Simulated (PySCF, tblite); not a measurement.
Isomers of C7H8N (doublet state). Computed with GFN2-xTB (tblite): harmonic, unscaled wavenumbers at the GFN2-xTB geometry, gas phase. Errors from tens to a few hundred cm⁻¹ against measured bands are possible. One conformer each. Open shells enter through the occupations alone, without spin polarisation, and single modes of such species can be off by tens of per cent.

Electronic energies: B3LYP/pcH-1 single points on the GFN2-xTB geometries (PySCF, gas phase).

```tsv
SMILES	electronic energy, lowest = 0 (kcal/mol)
C#C[C@@H]1C=CCN1[CH2]	63.8
N#C[C@@H]1C[CH]C=CC1	0.0
C=[C]Cn1cccc1	35.5
C#C[C@@H]1C=[C]CN1C	88.2
C#C[C@@H]1[CH]CN=CC1	56.4
```

Task: How do GFN2-xTB zero-point energies change the relative energies?

Result: 
```json
{"SMILES": "N#C[C@@H]1C[CH]C=CC1", "ZPE (kcal/mol)": "80.4", "of it from modes above 1550 cm⁻¹": "37.6", "electronic (kcal/mol)": "0.0", "with ZPE, lowest = 0 (kcal/mol)": "0.0", "lowest mode (cm⁻¹)": "110", "rings": "1"}
{"SMILES": "C=[C]Cn1cccc1", "ZPE (kcal/mol)": "79.0", "of it from modes above 1550 cm⁻¹": "37.5", "electronic (kcal/mol)": "35.5", "with ZPE, lowest = 0 (kcal/mol)": "34.2", "lowest mode (cm⁻¹)": "28", "rings": "1"}
{"SMILES": "C#C[C@@H]1[CH]CN=CC1", "ZPE (kcal/mol)": "78.5", "of it from modes above 1550 cm⁻¹": "40.2", "electronic (kcal/mol)": "56.4", "with ZPE, lowest = 0 (kcal/mol)": "54.5", "lowest mode (cm⁻¹)": "91", "rings": "1"}
{"SMILES": "C#C[C@@H]1C=CCN1[CH2]", "ZPE (kcal/mol)": "77.7", "of it from modes above 1550 cm⁻¹": "40.5", "electronic (kcal/mol)": "63.8", "with ZPE, lowest = 0 (kcal/mol)": "61.1", "lowest mode (cm⁻¹)": "58", "rings": "1"}
{"SMILES": "C#C[C@@H]1C=[C]CN1C", "ZPE (kcal/mol)": "78.5", "of it from modes above 1550 cm⁻¹": "39.9", "electronic (kcal/mol)": "88.2", "with ZPE, lowest = 0 (kcal/mol)": "86.3", "lowest mode (cm⁻¹)": "49", "rings": "1"}
```

The zero-point energies span 2.7 kcal/mol, from `C#C[C@@H]1C=CCN1[CH2]` to `N#C[C@@H]1C[CH]C=CC1`. The order is unchanged.

Task: And how do the electronic energies of GFN2-xTB itself compare?

Result: `N#C[C@@H]1C[CH]C=CC1` 0.0; `C=[C]Cn1cccc1` 16.2; `C#C[C@@H]1[CH]CN=CC1` 38.0; `C#C[C@@H]1C=CCN1[CH2]` 41.8; `C#C[C@@H]1C=[C]CN1C` 61.6 kcal/mol, lowest = 0. Against the energies above, taken from the same isomer `N#C[C@@H]1C[CH]C=CC1`, the largest difference is 26.6 kcal/mol.

Task: What do entropy and thermal enthalpy add at 298.15 K and 1 bar (rigid rotor, harmonic oscillator, one conformer each)?

Result: 
```json
{"SMILES": "N#C[C@@H]1C[CH]C=CC1", "point group": "Cs", "symmetry number": "1", "S (cal/(mol K))": "85.4", "H − H(0) (kcal/mol)": "5.22", "ZPE + H − H(0) − TS (kcal/mol)": "60.1"}
{"SMILES": "C=[C]Cn1cccc1", "point group": "Cs", "symmetry number": "1", "S (cal/(mol K))": "90.3", "H − H(0) (kcal/mol)": "5.55", "ZPE + H − H(0) − TS (kcal/mol)": "57.7"}
{"SMILES": "C#C[C@@H]1[CH]CN=CC1", "point group": "C1", "symmetry number": "1", "S (cal/(mol K))": "88.4", "H − H(0) (kcal/mol)": "5.64", "ZPE + H − H(0) − TS (kcal/mol)": "57.7"}
{"SMILES": "C#C[C@@H]1C=CCN1[CH2]", "point group": "C1", "symmetry number": "1", "S (cal/(mol K))": "90.8", "H − H(0) (kcal/mol)": "5.93", "ZPE + H − H(0) − TS (kcal/mol)": "56.5"}
{"SMILES": "C#C[C@@H]1C=[C]CN1C", "point group": "C1", "symmetry number": "1", "S (cal/(mol K))": "90.0", "H − H(0) (kcal/mol)": "5.78", "ZPE + H − H(0) − TS (kcal/mol)": "57.4"}
```

S holds R ln(2S + 1) for the spin.

Wall times with 16 atoms in the input: PySCF (5 runs), 56 to 68 s each. They ran on one thread of various AMD EPYC and Arm Neoverse processors. Each time covers all that its run computed. The hosts were shared with other jobs.
